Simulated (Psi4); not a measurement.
Input for Psi4:
```
memory 2 GB

molecule {
0 2
  C     1.59120474   -0.30906457   -0.07423518
  C     0.14127741   -0.74696820   -0.19413812
  S    -1.00497093    0.59920090    0.15218980
  H     1.79862002    0.04821331    0.93193225
  H     2.24903285   -1.14856825   -0.29044018
  H     1.80540898    0.49349823   -0.77641106
  H    -0.08762157   -1.54584703    0.51354516
  H    -0.08079833   -1.09831398   -1.20342314
}

set basis def2-tzvp
set reference uks

energy('pbe')
print_variables()
```

Question: What <S^2> does PBE/def2-TZVP in Psi4 give?

Answer: 0.754

Question: Give the dipole moment at the level PBE/def2-TZVP.

Answer: 1.78 D

Question: What is the computed number of basis functions (PBE/def2-TZVP)?

Answer: 129

Question: What nuclear repulsion energy does PBE/def2-TZVP give?

Answer: 98.6246 Eh

Question: Predict the total energy from PBE/def2-TZVP.

Answer: -477.123865 Ha

These values belong to the state on which the SCF converged, which isn't shown to be the lowest.
